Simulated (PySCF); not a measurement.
MZn for M along the sixth-period p block

PBE with double-zeta basis sets in PySCF, for the lowest determinant that a PBE0 search found; no spin–orbit coupling. De refers to high-spin ground-configuration atoms. A positive dipole means M(−)Zn(+).

```tsv
M	basis	state (unpaired electrons)	Re (Å)	ωe (cm⁻¹)	De (eV)	μ (D)
Tl	def2-SVP	doublet (π ↑)	2.840	107	0.44	1.09
Pb	def2-SVP	triplet (π ↑↑)	2.688	145	0.81	2.18
Bi	def2-SVP	quartet (σ ↑, π ↑↑)	2.895	106	0.39	0.56
At	def2-SVP	doublet (σ ↑)	2.630	181	1.38	2.53
```

(1) By what factor does the harmonic wavenumber vary along the series?

The state changes along the series, so neighbouring rows are not always alike in their bonding.

Weak bonds: TlZn, ZnBi. Basis-set superposition, not corrected here, can be much of De in a small basis, most of all at correlated wavefunction levels. Functionals without a dispersion term scatter widely for such bonds, and LDA overbinds them. Spin–orbit coupling is left out, which matters for elements this heavy, above all for dissociation energies. States were picked by a PBE0 search and need not be the measured ground states.

Answers

(1) At PBE it runs from 106 cm⁻¹ (ZnBi) to 181 cm⁻¹ (ZnAt), a factor of 1.71.
